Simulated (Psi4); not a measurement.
H2N, charge -1, singlet, at a GFN2-xTB geometry (a state made from the parent by changing its charge) (a gas-phase anion, which may not be bound at this level); Psi4 with PBE0/STO-3G.

Psi4 was given this input:
```
memory 2 GB

molecule {
-1 1
  N     0.00830871    0.14420838    0.03600876
  H    -0.83900747   -0.45692595   -0.13059056
  H     0.78084648   -0.55253269   -0.12147079
}

set basis sto-3g

energy('pbe0')
print_variables()
```

The log (banner, timings and long lists left out):

```
   => Loading Basis Set <=

    Name: STO-3G
    Role: ORBITAL
    Keyword: BASIS

         ---------------------------------------------------------
                                   SCF
               by Justin Turney, Rob Parrish, Andy Simmonett
                          and Daniel G. A. Smith
                              RKS Reference
         ---------------------------------------------------------

  ==> Geometry <==

    Molecular point group: cs
    Full point group: Cs

    Geometry (in Angstrom), charge = -1, multiplicity = 1:

       Center              X                  Y                   Z               Mass
    ------------   -----------------  -----------------  -----------------  -----------------
         N            0.084163490598    -0.004705629161     0.000000000000    14.003074004430
         H           -0.539406237240     0.842774942618     0.000000000000     1.007825032230
         H           -0.629990780716    -0.777393282831     0.000000000000     1.007825032230

  Running in cs symmetry.

  Rotational constants: A =     21.31854  B =     12.70474  C =      7.96062 [cm^-1]
  Rotational constants: A = 639113.61534  B = 380878.40414  C = 238653.41025 [MHz]
  Nuclear repulsion =    7.367251207221077

  Charge       = -1
  Multiplicity = 1
  Electrons    = 10
  Nalpha       = 5
  Nbeta        = 5

  ==> Algorithm <==

  SCF Algorithm Type is DF.
  DIIS enabled.
  MOM disabled.
  Fractional occupation disabled.
  Guess Type is SAD.
  Energy threshold   = 1.00e-06
  Density threshold  = 1.00e-06
  Integral threshold = 1.00e-12

  ==> Primary Basis <==

  Basis Set: STO-3G
    Blend: STO-3G
    Number of shells: 5
    Number of basis functions: 7
    Number of Cartesian functions: 7
    Spherical Harmonics?: true
    Max angular momentum: 1

  ==> DFT Potential <==

   => LibXC <=

    Version 7.1.2
    S. Lehtola, C. Steigemann, M. J. T. Oliveira, and M. A. L. Marques,  SoftwareX 7, 1–5 (2018) (10.1016/j.softx.2017.11.002)

   => Composite Functional: PBE0 <=

    PBE0 Hyb-GGA Exchange-Correlation Functional

    C. Adamo and V. Barone,  J. Chem. Phys. 110, 6158 (1999) (10.1063/1.478522)
    M. Ernzerhof and G. E. Scuseria,  J. Chem. Phys. 110, 5029 (1999) (10.1063/1.478401)

    Deriv               =              1
    GGA                 =           TRUE
    Meta                =          FALSE

    Exchange Hybrid     =           TRUE
    MP2 Hybrid          =          FALSE

   => Exchange Functionals <=

    0.7500   Perdew, Burke & Ernzerhof

   => Exact (HF) Exchange <=

    0.2500               HF

   => Correlation Functionals <=

    1.0000   Perdew, Burke & Ernzerhof

   => LibXC Density Thresholds  <==

    XC_HYB_GGA_XC_PBEH:  1.00E-15

   => Molecular Quadrature <=

    Radial Scheme          =       TREUTLER
    Pruning Scheme         =           NONE
    Nuclear Scheme         =       TREUTLER

    Blocking Scheme        =         OCTREE
    BS radius alpha        =              1
    Pruning alpha          =              1
    Radial Points          =             75
    Spherical Points       =            302
    Total Points           =          65651
    Total Blocks           =            546
    Max Points             =            255
    Max Functions          =              7
    Weights Tolerance      =       1.00E-15

   => Loading Basis Set <=

    Name: (STO-3G AUX)
    Role: JKFIT
    Keyword: DF_BASIS_SCF

  ==> Integral Setup <==

  SCF_SUBTYPE=INCORE selected. In-core MEM_DF algorithm will be used.
  Using in-core AOs.

  ==> MemDFJK: Density-Fitted J/K Matrices <==

    J tasked:                   Yes
    K tasked:                   Yes
    wK tasked:                   No
    Algorithm:                 Core
    Schwarz Cutoff:           1E-12
    Mask sparsity (%):       0.0000
    Fitting Condition:        1E-10

   => Auxiliary Basis Set <=

  Basis Set: (STO-3G AUX)
    Blend: DEF2-UNIVERSAL-JKFIT
    Number of shells: 37
    Number of basis functions: 113
    Number of Cartesian functions: 133
    Spherical Harmonics?: true
    Max angular momentum: 4

  Minimum eigenvalue in the overlap matrix is 3.1549246648E-01.
  Reciprocal condition number of the overlap matrix is 1.6410468421E-01.
    Using symmetric orthogonalization.

  ==> Pre-Iterations <==

  SCF Guess: Superposition of Atomic Densities via on-the-fly atomic UHF (no occupation information).

   -------------------------
    Irrep   Nso     Nmo
   -------------------------
     A'         6       6
     A"         1       1
   -------------------------
    Total       7       7
   -------------------------

  ==> Iterations <==

                           Total Energy        Delta E     RMS |[F,P]|

   @DF-RKS iter SAD:   -54.42142625867179   -5.44214e+01   0.00000e+00
   @DF-RKS iter   1:   -54.74251871528559   -3.21092e-01   6.32011e-02 DIIS/ADIIS
   @DF-RKS iter   2:   -54.81491162679244   -7.23929e-02   3.65779e-02 DIIS/ADIIS
   @DF-RKS iter   3:   -54.85195704528155   -3.70454e-02   5.03135e-03 DIIS/ADIIS
   @DF-RKS iter   4:   -54.85262881519218   -6.71770e-04   1.00161e-04 DIIS/ADIIS
   @DF-RKS iter   5:   -54.85262912350746   -3.08315e-07   2.00849e-06 DIIS
   @DF-RKS iter   6:   -54.85262912377368   -2.66226e-10   5.04280e-08 DIIS
  Energy and wave function converged.

  ==> Post-Iterations <==

   Electrons on quadrature grid:
      Ntotal   =    9.9999999684 ; deviation = -3.158e-08

    Orbital Energies [Eh]
    ---------------------

    Doubly Occupied:

       1Ap   -13.442692     2Ap    -0.276824     3Ap     0.073871
       4Ap     0.294771     1App    0.400122

    Virtual:

       5Ap     0.875343     6Ap     0.930307

    Final Occupation by Irrep:
             Ap   App
    DOCC [     4,    1 ]
    NA   [     4,    1 ]
    NB   [     4,    1 ]

  @DF-RKS Final Energy:   -54.85262912377368

   => Energetics <=

    Nuclear Repulsion Energy =              7.3672512072210772
    One-Electron Energy =                 -94.1323379178523965
    Two-Electron Energy =                  38.0901003843355994
    DFT Exchange-Correlation Energy =      -6.1776427974779589
    Empirical Dispersion Energy =           0.0000000000000000
    VV10 Nonlocal Energy =                  0.0000000000000000
    Total Energy =                        -54.8526291237736814

Computation Completed

Properties will be evaluated at   0.000000,   0.000000,   0.000000 [a0]

Properties computed using the SCF density matrix

 Multipole Moments:

 ------------------------------------------------------------------------------------
     Multipole            Electronic (a.u.)      Nuclear  (a.u.)        Total (a.u.)
 ------------------------------------------------------------------------------------

 L = 1.  Multiply by 2.5417464519 to convert [e a0] to [Debye]
 Dipole X            :          0.7700350           -1.0965185           -0.3264835
 Dipole Y            :         -0.0430531            0.0613070            0.0182539
 Dipole Z            :          0.0000000            0.0000000            0.0000000
 Magnitude           :                                                    0.3269934

 ------------------------------------------------------------------------------------

  Variable Map:
  ----------------------------------------------------------------------------
  "CURRENT ENERGY"              =>     -54.852629123774
  "CURRENT REFERENCE ENERGY"    =>     -54.852629123774
  "DD SOLVATION ENERGY"         =>       0.000000000000
  "DFT FUNCTIONAL TOTAL ENERGY" =>     -54.852629123774
  "DFT TOTAL ENERGY"            =>     -54.852629123774
  "DFT VV10 ENERGY"             =>       0.000000000000
  "DFT XC ENERGY"               =>      -6.177642797478
  "GRID ELECTRONS ALPHA"        =>       4.999999984212
  "GRID ELECTRONS BETA"         =>       4.999999984212
  "GRID ELECTRONS TOTAL"        =>       9.999999968425
  "NUCLEAR REPULSION ENERGY"    =>       7.367251207221
  "ONE-ELECTRON ENERGY"         =>     -94.132337917852
  "PCM POLARIZATION ENERGY"     =>       0.000000000000
  "PE ENERGY"                   =>       0.000000000000
  "SCF ITERATION ENERGY"        =>     -54.852629123774
  "SCF ITERATIONS"              =>       6.000000000000
  "SCF TOTAL ENERGY"            =>     -54.852629123774
  "TWO-ELECTRON ENERGY"         =>      38.090100384336
  "XC GRID RADIAL POINTS"       =>      75.000000000000
  "XC GRID SPHERICAL POINTS"    =>     302.000000000000
  "XC GRID TOTAL POINTS"        =>   65651.000000000000

  Array Variable Map:
  ----------------------------------------------------------------------------
  "CURRENT DIPOLE"              =>      -0.326483515097 ... 0.000000000000 1 by 3
  "SCF DIPOLE"                  =>      -0.326483515097 ... 0.000000000000 1 by 3
  "SCF TOTAL ENERGIES"          =>     -54.421426258672 ... -54.852629123774 1 by 7
```
